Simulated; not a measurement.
Results at the PBE0-D4/def2-TZVP geometry: size of the dipole moment (B3LYP/def2-TZVPP) 4.99 D; HOMO energy (PBE0/def2-TZVPP) -8.13 eV; HOMO energy (PBE/def2-TZVPP) -6.68 eV.

**Question.** Which molecule gave them?
A. `[OH][Al-]1([Cl])[O]C(C(F)(F)F)=CC(C(F)(F)F)=[O+]1`
B. `CC1=CC(C(F)(F)F)=[O+][Ti-]([CH3])([F])([F])[O]1`
C. `CC1=CC(C)=[O+][Sn-]([OH])[O]1`
D. `CC1=CC(C(F)(F)F)=[O+][Ti-]([OH])([Cl])([Cl])[O]1`

**Answer.** B. The others give `[OH][Al-]1([Cl])[O]C(C(F)(F)F)=CC(C(F)(F)F)=[O+]1`: 4.20, -8.81, -7.43; `CC1=CC(C)=[O+][Sn-]([OH])[O]1`: 3.87, -7.01, -5.91; `CC1=CC(C(F)(F)F)=[O+][Ti-]([OH])([Cl])([Cl])[O]1`: 6.98, -8.28, -7.07.

B3LYP here is the variant with VWN-RPA as its local correlation; programs differ in this.

Wall times of runs on species here: PBE0-D4/def2-TZVP relaxation (4 runs), 13 to 41 s each. They ran on one NVIDIA H100 GPU, with 4 to 11 threads of AMD EPYC 7R13. Shared hosts and GPUs; development build.
